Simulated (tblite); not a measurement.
C8H15P.
Geometry (GFN2-xTB, Å), atoms numbered from 1 in this order:
```xyz
24
C8H15P angstrom
C     -2.233   -0.398   -1.014
C     -2.071   -0.940    0.399
P     -0.914   -0.003    1.531
C     -1.517    1.725    1.257
C      0.564    0.000    0.474
C      1.282    1.035    0.047
C      2.507    0.606   -0.704
C      2.622   -0.890   -0.370
C      1.219   -1.306    0.097
H     -2.792   -1.108   -1.622
H     -1.263   -0.233   -1.480
H     -2.777    0.543   -1.013
H     -3.040   -0.973    0.905
H     -1.691   -1.965    0.371
H     -2.554    1.783    1.585
H     -1.439    2.023    0.214
H     -0.924    2.400    1.873
H      1.048    2.076    0.182
H      2.366    0.770   -1.777
H      3.391    1.168   -0.400
H      2.966   -1.479   -1.220
H      3.334   -1.026    0.445
H      1.246   -2.000    0.938
H      0.660   -1.787   -0.711
```

Computed with GFN2-xTB (tblite): harmonic, unscaled wavenumbers at the GFN2-xTB geometry, gas phase. Errors from tens to a few hundred cm⁻¹ against measured bands are possible. One conformer, not necessarily the lowest.

Harmonic wavenumbers (cm⁻¹): 50.6, 77.8, 121.0, 126.3, 167.7, 182.4, 213.1, 246.5, 269.6, 297.1, 351.3, 395.3, 487.4, 630.7, 651.5, 719.8, 754.1, 777.9, 810.6, 841.2, 869.9, 875.5, 909.6, 976.3, 998.9, 1010.4, 1017.6, 1036.9, 1067.8, 1078.2, 1107.5, 1114.4, 1188.3, 1196.6, 1221.3, 1231.5, 1269.2, 1286.6, 1293.9, 1308.5, 1318.7, 1407.4, 1447.3, 1455.0, 1460.3, 1471.2, 1478.3, 1496.8, 1498.7, 1511.0, 1664.9, 2925.8, 2938.4, 2942.2, 2958.4, 2976.2, 2980.6, 2991.8, 3003.7, 3008.3, 3010.4, 3011.5, 3015.0, 3026.6, 3042.0, 3118.8.

A = 2200, B = 921.4, C = 826.9 MHz; mass 142.091 u (most abundant isotopes); point group C1, symmetry number 1.

Task: What is the zero-point energy?

Result: Half the sum of the wavenumbers: 45695 cm⁻¹ = 130.65 kcal/mol.

Task: Give the ideal-gas entropy at 500 K and 1 bar in the rigid-rotor, harmonic-oscillator model (classical rotation).

Result: Translation 43.36, rotation 31.18, vibration 56.73: S = 131.3 cal/(mol K).

Task: And Cp and H(500 K) − H(0)?

Result: Cp = 66.93 cal/(mol K), of which vibrations give 58.98 (their classical limit is 66 R = 131.2); H(500 K) − H(0) = 18.80 kcal/mol without the zero-point energy, 14.83 from vibrations.

Task: What must be added to the electronic energy to get the Gibbs energy at 500 K and 1 bar?

Result: ZPE + [H(500 K) − H(0)] − T·S = 130.65 + 18.80 − 65.64 = 83.81 kcal/mol.

Task: Which modes carry the vibrational entropy at 500 K?

Result: 50.6 cm⁻¹: 5.82; 77.8 cm⁻¹: 4.97; 121.0 cm⁻¹: 4.09; 126.3 cm⁻¹: 4.01; 167.7 cm⁻¹: 3.45; 182.4 cm⁻¹: 3.29 cal/(mol K); the other 60 give 31.10 together.

Task: Blend soft modes into free rotors: weight 1/[1 + (100 cm⁻¹/ν̃)⁴] for the oscillator and the rest for a rotor with moment μB/(μ + B), μ = h/(8π²ν), B = 10⁻⁴⁴ kg m². What vibrational entropy results?

Result: 53.41 cal/(mol K) in place of 56.73, which changes −T·S at 500 K by +1.66 kcal/mol.

Task: How do the functions run with temperature in this model?

Result: 
| T (K) | S (cal/(mol K)) | Cp (cal/(mol K)) | H − H(0) (kcal/mol) | G − H(0) (kcal/mol) | ln q(vib) |
| --- | --- | --- | --- | --- | --- |
| 100 | 70.8 | 20.7 | 1.36 | -5.72 | 1.72 |
| 200 | 88.5 | 31.4 | 3.97 | -13.73 | 4.70 |
| 300 | 103.4 | 43.3 | 7.69 | -23.33 | 7.67 |
| 800 | 168.4 | 90.8 | 42.76 | -91.94 | 22.44 |
| 1000 | 189.8 | 101.3 | 62.02 | -127.80 | 28.03 |

q(vib) and H(0) count from the zero-point level.

Hindered rotation and anharmonicity are outside this model. Other conformers, if any are populated, would add a mixing term that is left out. The structure is chiral; the term R ln 2 for an equal mix with its mirror image is left out.

Run time: the GFN2-xTB harmonic vibrations run behind this (24 atoms in its input) took 1.2 s (wall time) on one thread of Arm Neoverse V1. The host was shared with other jobs.
